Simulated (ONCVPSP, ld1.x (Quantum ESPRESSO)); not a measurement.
**Pseudopotentials across the periodic table**

Generated with ld1.x 7.5 (TM, RRKJ, ultrasoft, PAW), atompaw 4.2 or ONCVPSP 4.0.1. The cutoff is in Ry: for ld1.x and atompaw files where the sum of valence levels is converged to 10 mRy in a Bessel basis, for ONCV files where the hardest occupied wave has 1 mHa per electron of residual kinetic energy. The error is the largest all-electron minus pseudo excitation energy over each file’s own four to seven test configurations (ionisations up to +4, promotions, holes and added fractions of an electron), all of which were solved. The labels leave out finer settings (local radius, basis sizes, second energies), which also bear on the numbers. Spin-polarised tests are not counted. The rows are a selection from randomly drawn settings: files with unsolved tests, undetermined cutoffs or missed reference levels are left out.

A true bound ghost makes a file unfit for plane-wave use even where its test errors are small: the radial tests pick states by their node count and pass the ghost by.

| element | potential | cutoff (Ry) | largest error (meV) | bound ghosts |
| --- | --- | --- | --- | --- |
| Cr | TM, LDA (PZ), scalar-relativistic, rc 2.80/1.05/1.25 (spd), local smoothed, core correction no, reference 3p6 3d5 4s1 4p0 | 140 | -88 | none |
| Cr | ONCV, LDA (Perdew-Wang 92), scalar-relativistic, rc 1.80/1.20/1.10 (spd), local smoothed, core correction yes, reference 3s2 3p6 3d5 4s0.5, qcut 6.3/12.2/9.9, projectors 2/2/2 | 107 | -5.3 | none |
| Ni | ONCV, PW91, scalar-relativistic, rc 1.10/1.15/1.55 (spd), local smoothed, core correction yes, reference 3s2 3p6 3d8 4s1.5, qcut 9/11.2/8.6, projectors 2/3/3 | 86 | -484 | none |
| Rb | ONCV, LDA (Perdew-Wang 92), fully relativistic, rc 2.50/2.70/2.20 (spd), local smoothed, core correction no, reference 4s2 4p6 5s0.5 5p0.5, qcut 4.1/5.5/5.1, projectors 2/3/2 | 15 | +1.4 | none |
| Sb | ONCV, PBEsol, fully relativistic, rc 1.90/2.45 (sp), local smoothed, core correction no, reference 5s2 5p2.75, qcut 3/2.8, projectors 1/2 | 42 | -25 | none |
| Ba | ONCV, LDA (Perdew-Zunger), scalar-relativistic, rc 3.00/3.45/2.80 (spd), local d, core correction yes, reference 5s2 5p6 6s1.75 6p0.25, qcut 3.6/4/3.8, projectors 2/2/0 | 9 | -27 | none |
| Sm | ONCV, PBEsol, scalar-relativistic, rc 2.05/2.00/3.85 (spd), local smoothed, core correction yes, reference 5s2 5p6 5d1 6s2, qcut 6.5/8.4/3.3, projectors 2/2/3 | 36 | -105 | none |
| Th | ONCV, LDA (Perdew-Wang 92), scalar-relativistic, rc 2.55/2.85/1.25/3.05 (spdf), local smoothed, core correction yes, reference 5d10 6s2 6p6 6d2 7s2, qcut 5.6/5.2/13.1/3.2, projectors 2/2/2/2 | 78 | -88 | s, p, f |

(1) Fill in the row for Sn: ONCV, PBE, fully relativistic, rc 1.55/1.60/1.50 (spd), local smoothed, core correction yes, reference 4s2 4p6 4d10 5s2 5p2, qcut 7/11/12.4, projectors 2/2/2.

## Answers

(1) cutoff 86 Ry, largest error -626 meV, bound ghosts: none.

Cost: 9 timed runs behind this took 3.6 to 11 s of wall time each (median 4.9 s), on one thread (processor not recorded).
